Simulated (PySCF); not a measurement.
# Finite-field polarisability of Bi⁻ (bismuth, charge -1)

[Xe] 4f14 5d10 6s2 6p4, high-spin 3P determinant. All numbers are calculated (PySCF 2.14, scalar relativity through the core potential, in def2-TZVPPD with the def2 core potential (60 electrons) (7s5p4d2f, 56 functions)). Frozen: 5s2 5p6 5d10. Energy changes in a uniform field (μhartree):

| axis | F (au) | HF | MP2 | CCSD | CCSD(T) |
| --- | --- | --- | --- | --- | --- |
| x | 0.0015 | -105.785 | -106.738 | -107.296 | -107.766 |
| x | 0.003 | -423.194 | -426.968 | -429.205 | -431.080 |
| y | 0.0012 | -92.724 | -93.921 | -95.736 | -96.647 |
| y | 0.0024 | -370.859 | -375.559 | -382.834 | -386.460 |

By symmetry the remaining axis equals x.

Derive α along x at CCSD(T) from the two fields.

With ΔE = −αF²/2 − γF⁴/24, α = −(16 ΔE(F) − ΔE(2F))/(6F²) = 95.79 bohr³.

And the mean polarisability at each level?

The components xx, yy, zz at CCSD(T) are 95.79, 134.2, 95.79, the third axis being equal by symmetry to one of the two computed. Means: HF 105.6, MP2 106.7, CCSD 107.9, CCSD(T) 108.6 bohr³.

The polarisability of an anion needs two sets of diffuse s and p functions; this basis lacks them, so these values show the method and not the converged property.

Spin-orbit coupling is strong in this species (close to jj coupling), so the high-spin LS determinant is a model state, not a physical level.
